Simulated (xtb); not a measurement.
xtb input (GFN2-xTB):

```bash
xtb mol.xyz --gfn 2 --ohess tight --chrg 0 --uhf 0
```
mol.xyz:
```
3

C      0.03515385     0.01214620    -0.94853809
I      1.58085182    -0.04288915     0.49132610
I     -1.63280444     0.03296858     0.48859325
```

Output:

```
           -------------------------------------------------
          |                Calculation Setup                |
           -------------------------------------------------

           -------------------------------------------------
          |                 G F N 2 - x T B                 |
           -------------------------------------------------

        Reference                      10.1021/acs.jctc.8b01176
      * Hamiltonian:
        H0-scaling (s, p, d)           1.850000    2.230000    2.230000
        zeta-weighting                 0.500000
      * Dispersion:
        s8                             2.700000
        a1                             0.520000
        a2                             5.000000
        s9                             5.000000
      * Repulsion:
        kExp                           1.500000    1.000000
        rExp                           1.000000
      * Coulomb:
        alpha                          2.000000
        third order                    shell-resolved
        anisotropic                    true
        a3                             3.000000
        a5                             4.000000
        cn-shift                       1.200000
        cn-exp                         4.000000
        max-rad                        5.000000

          ...................................................
          :                      SETUP                      :
          :.................................................:
          :  # basis functions                  24          :
          :  # atomic orbitals                  22          :
          :  # shells                            8          :
          :  # electrons                        18          :
          :  max. iterations                   250          :
          :  Hamiltonian                  GFN2-xTB          :
          :  restarted?                      false          :
          :  GBSA solvation                  false          :
          :  PC potential                    false          :
          :  electronic temp.          300.0000000     K    :
          :  accuracy                    1.0000000          :
          :  -> integral cutoff          0.2500000E+02      :
          :  -> integral neglect         0.1000000E-07      :
          :  -> SCF convergence          0.1000000E-05 Eh   :
          :  -> wf. convergence          0.1000000E-03 e    :
          :  Broyden damping             0.4000000          :
          :  net charge                          0          :
          :  unpaired electrons                  0          :
          ...................................................

 iter      E             dE          RMSdq      gap      omega  full diag
   1     -9.4320972 -0.943210E+01  0.130E+01    2.09       0.0  T
   2     -8.4214169  0.101068E+01  0.291E+01    0.25       1.0  T
   3     -9.6320726 -0.121066E+01  0.799E+00    1.11       1.0  T
   4     -9.4813948  0.150678E+00  0.754E+00    2.07       1.0  T
   5     -9.6346083 -0.153213E+00  0.515E+00    1.04       1.0  T
   6     -9.6220920  0.125163E-01  0.372E+00    1.26       1.0  T
[...]
 ---------------------------------------------------------------------------
     1   6 C    2.999 --     2 I    1.500     3 I    1.499
     2  53 I    1.647 --     1 C    1.500     3 I    0.148
     3  53 I    1.647 --     1 C    1.499     2 I    0.148
 ---------------------------------------------------------------------------

Topologies differ in total number of bonds
Writing topology from bond orders to xtbtopo.mol

molecular dipole:
                 x           y           z       tot (Debye)
 q only:       -0.001      -0.001       0.091
   full:       -0.003      -0.005       0.359       0.912
molecular quadrupole (traceless):
                xx          xy          yy          xz          yz          zz
 q only:        0.506      -0.017      -0.209       0.005       0.001      -0.297
  q+dip:       -3.350       0.139       2.517      -0.037       0.023       0.834
   full:       -2.664       0.146       3.526      -0.018       0.058      -0.862

           -------------------------------------------------
          |                Geometry Summary                 |
           -------------------------------------------------

      molecular mass/u    :      265.8196797
   center of mass at/Å    :       -0.0081753      -0.0032666       0.3260853
  moments of inertia/u·Å² :        0.1376242E+02   0.7756265E+03   0.7893889E+03
rotational constants/cm⁻¹ :        0.1224903E+01   0.2173421E-01   0.2135529E-01

           -------------------------------------------------
          |               Frequency Printout                |
           -------------------------------------------------
 projected vibrational frequencies (cm⁻¹)
eigval :       -0.00    -0.00    -0.00     0.00     0.00     0.00
eigval :      142.69   570.75   690.20
 reduced masses (amu)
   1:126.82   2:123.59   3: 80.12   4:126.50   5: 56.57   6:120.64   7:120.50   8: 23.61
   9: 19.11
 IR intensities (km·mol⁻¹)
   1:  0.06   2:  0.02   3:  0.89   4:  0.02   5:  1.50   6:  0.11   7:  0.24   8:  0.19
   9:245.61
 Raman intensities (Ä⁴*amu⁻¹)
   1:  0.00   2:  0.00   3:  0.00   4:  0.00   5:  0.00   6:  0.00   7:  0.00   8:  0.00
   9:  0.00
 output can be read by thermo (or use thermo option).
 writing <g98.out> molden fake output.
 recommended (thermochemical) frequency scaling factor: 1.0
           -------------------------------------------------
          |             Thermodynamic Functions             |
           -------------------------------------------------

c2v symmetry found (for desy threshold:  0.10E+00) used in thermo

          ...................................................
          :                      SETUP                      :
          :.................................................:
          :  # frequencies                           3      :
          :  # imaginary freq.                       0      :
          :  linear?                             false      :
          :  only rotor calc.                    false      :
          :  symmetry                              c2v      :
          :  rotational number                       2      :
          :  scaling factor                  1.0000000      :
          :  rotor cutoff                   50.0000000 cm⁻¹ :
          :  imag. cutoff                  -20.0000000 cm⁻¹ :
          :.................................................:

    mode    ω/cm⁻¹     T·S(HO)/kcal·mol⁻¹    T·S(FR)/kcal·mol⁻¹   T·S(vib)
   ------------------------------------------------------------------------
       1    142.69    -0.82513 ( 98.51%)    -0.74583 (  1.49%)    -0.82395
   ------------------------------------------------------------------------
Note: The following floating-point exceptions are signalling: IEEE_DENORMAL
normal termination of xtb

   temp. (K)  partition function   enthalpy   heat capacity  entropy
                                   cal/mol     cal/K/mol   cal/K/mol   J/K/mol
 298.15  VIB   2.23                  595.885      3.840      3.584
         ROT  0.111E+06              888.752      2.981     26.065
         INT  0.247E+06             1484.638      6.820     29.650
         TR   0.419E+28             1481.254      4.968     42.613
         TOT                        2965.8917    11.7886    72.2624   302.3460

       T/K    H(0)-H(T)+PV         H(T)/Eh          T*S/Eh         G(T)/Eh
   ------------------------------------------------------------------------
    298.15    0.472645E-02    0.792419E-02    0.343342E-01   -0.264100E-01
   ------------------------------------------------------------------------

         :::::::::::::::::::::::::::::::::::::::::::::::::::::
         ::                  THERMODYNAMIC                  ::
         :::::::::::::::::::::::::::::::::::::::::::::::::::::
         :: total free energy          -9.667647581050 Eh   ::
         ::.................................................::
         :: total energy               -9.641237556467 Eh   ::
         :: zero point energy           0.003197736394 Eh   ::
         :: G(RRHO) w/o ZPVE           -0.029607760977 Eh   ::
         :: G(RRHO) contrib.           -0.026410024583 Eh   ::
         :::::::::::::::::::::::::::::::::::::::::::::::::::::

optimized geometry written to: xtbopt.xyz

           -------------------------------------------------
          | TOTAL ENERGY               -9.641237556467 Eh   |
          | TOTAL ENTHALPY             -9.633313370798 Eh   |
          | TOTAL FREE ENERGY          -9.667647581050 Eh   |
          | GRADIENT NORM               0.000260811148 Eh/α |
          | HOMO-LUMO GAP               1.275657955377 eV   |
           -------------------------------------------------

------------------------------------------------------------------------
------------------------------------------------------------------------
 total:
 SCF:
 ANC optimizer:
 analytical hessian:
```
